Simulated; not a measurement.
The gradient vanishes at this geometry of AlFCl.

```xyz
3

Al     0.0000     0.0000     0.1617
F      0.0000     0.0000     1.8403
Cl     0.0000     0.0000    -2.0019
```
Charge 0, spin multiplicity 2.

Is this stationary point a minimum or a saddle point for PBE/def2-TZVP, unrestricted? Give the evidence from the Hessian.

Saddle of order 2, 236i, 236i cm⁻¹. Harmonic wavenumbers (cm⁻¹): 236i, 236i, 368, 779. The lowest imaginary mode moves mainly Al1, F2. Stepping along it and relaxing lowers the energy by 13.2 kcal/mol: the bonds are kept, in a shape that is bent, 120° (that point against this one: Al–Cl 2.12 against 2.16 Å; sorted bond angles differing by up to 60°), and the point group is then Cs (minimum). At the final point <S²> = 0.75.
